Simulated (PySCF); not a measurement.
A mixed set of molecules.

All values: CAM-B3LYP/def2-SVPD (PySCF) at PBE0-D3(BJ)/def2-SVP geometries, gas phase, one conformer each. Core orbitals are frozen in the response; Δα² is half the sum of the squared differences of the principal polarisabilities. The calculation is non-relativistic, for bromine too.

Question: Rank by polarisability anisotropy Δα, lowest first.
A. `[O:1]=[C:2]([Br:3])[c:4]1[cH:5][c:6]([F:7])[cH:8][o:9]1` with O1–C2–C4–C5 1°
B. `C=CN(C)C`
C. `[Br:1][CH:2]1[CH2:3][CH2:4][CH2:5]1` with Br1–C2–C3–C4 143°, C2–C3–C4–C5 -20°, C3–C4–C5–C2 20°, Br1–C2–C5–C4 -143°
D. `[CH3:1][C@@H:2]([CH2:3][C:4]([F:5])([F:6])[F:7])[C:8](=[O:9])[Cl:10]` with C1–C2–C3–C4 -160°, C1–C2–C8–O9 -98°
E. `[CH2:1]1[CH2:2][CH2:3][NH:4][CH2:5]1` with C5–C1–C2–C3 4°, C1–C2–C3–N4 -25°, C2–C3–N4–C5 38°, C3–N4–C5–C1 -35°
F. `N#CC#CC=O`

Answer: E (1.02 Å³), D (2.86 Å³), C (3.55 Å³), B (4.11 Å³), A (8.84 Å³), F (10.35 Å³).

Question: Rank by mean static polarisability, highest first.
A. `[CH3][Ti]([Cl])([Cl])[Cl]`
B. `O=C(Br)c1cc(F)co1`
C. `C1CCNC1`
D. `C[C@@H](CC(F)(F)F)C(=O)Cl`
E. `N#CC#CC=O`
F. `C[CH2][Al]([F])[CH2]C`

Answer: A (13.70 Å³), B (13.18 Å³), D (11.68 Å³), F (10.95 Å³), E (8.67 Å³), C (8.13 Å³).

Question: Rank by dipole moment, lowest first.
A. `[O:1]=[C:2]([Br:3])[c:4]1[cH:5][c:6]([F:7])[cH:8][o:9]1` with O1–C2–C4–C5 1°
B. AlEt2F (`C[CH2][Al]([F])[CH2]C`)
C. `C[Si](C)(C)O` (Si(OH)Me3)
D. [Ti(CH3)Cl3] (`[CH3][Ti]([Cl])([Cl])[Cl]`)
E. `C=CN(C)C`
F. `N#CC#CC=O`

Answer: C (1.45 D), E (1.63 D), D (1.79 D), B (2.09 D), F (2.64 D), A (2.83 D).

All values together:

| SMILES | formula | μ (D) | HOMO (eV) | LUMO (eV) | α (Å³) | Δα (Å³) | electrons | α per electron (Å³) | ΔSCF removal energy (eV) |
| --- | --- | --- | --- | --- | --- | --- | --- | --- | --- |
| C=CN(C)C | C4H9N | 1.63 | -6.89 | 1.29 | 9.28 | 4.11 | 40 | 0.232 | 7.64 |
| BrC1CCC1 | C4H7Br | 2.37 | -9.09 | 0.89 | 10.16 | 3.55 | 66 | 0.154 | 10.15 |
| [CH3][Ti]([Cl])([Cl])[Cl] | CH3Cl3Ti | 1.79 | -10.54 | -2.18 | 13.70 | 0.64 | 82 | 0.167 | 10.99 |
| O=C(Br)c1cc(F)co1 | C5H2BrFO2 | 2.83 | -9.03 | -1.47 | 13.18 | 8.84 | 92 | 0.143 | 9.75 |
| C[C@@H](CC(F)(F)F)C(=O)Cl | C5H6ClF3O | 3.66 | -10.24 | -0.23 | 11.68 | 2.86 | 88 | 0.133 | 11.08 |
| C[CH2][Al]([F])[CH2]C | C4H10AlF | 2.09 | -8.68 | 0.25 | 10.95 | 3.80 | 56 | 0.196 | – |
| N#CC#CC=O | C4HNO | 2.64 | -10.51 | -2.39 | 8.67 | 10.35 | 40 | 0.217 | 11.28 |
| C1CCNC1 | C4H9N | 1.34 | -8.04 | 1.32 | 8.13 | 1.02 | 40 | 0.203 | 8.94 |
| C[Si](C)(C)O | C3H10OSi | 1.45 | -9.46 | 0.85 | 9.94 | 0.87 | 50 | 0.199 | 10.26 |

Conformers: `[Br:1][CH:2]1[CH2:3][CH2:4][CH2:5]1` with Br1–C2–C3–C4 143°, C2–C3–C4–C5 -20°, C3–C4–C5–C2 20°, Br1–C2–C5–C4 -143°; `[O:1]=[C:2]([Br:3])[c:4]1[cH:5][c:6]([F:7])[cH:8][o:9]1` with O1–C2–C4–C5 1°; `[CH3:1][C@@H:2]([CH2:3][C:4]([F:5])([F:6])[F:7])[C:8](=[O:9])[Cl:10]` with C1–C2–C3–C4 -160°, C1–C2–C8–O9 -98°; `C[CH2][Al]([F])[CH2]C`; `[CH2:1]1[CH2:2][CH2:3][NH:4][CH2:5]1` with C5–C1–C2–C3 4°, C1–C2–C3–N4 -25°, C2–C3–N4–C5 38°, C3–N4–C5–C1 -35°.

A dash marks a removal energy that wasn't run or isn't settled.

Q: By how much does the ΔSCF value exceed −ε(HOMO) over the species that have both?

A: By 0.45 to 1.06 eV, 0.79 eV on average, over 8 species.

Run times: 9 timed runs behind this (TDDFT CAM-B3LYP/def2-SVPD; inputs of 7 to 16 atoms) took 35 s to 11 min of wall time each (median 2.2 min), on one thread of various Arm Neoverse and Intel Xeon processors (where recorded). Some hosts were shared with other jobs.
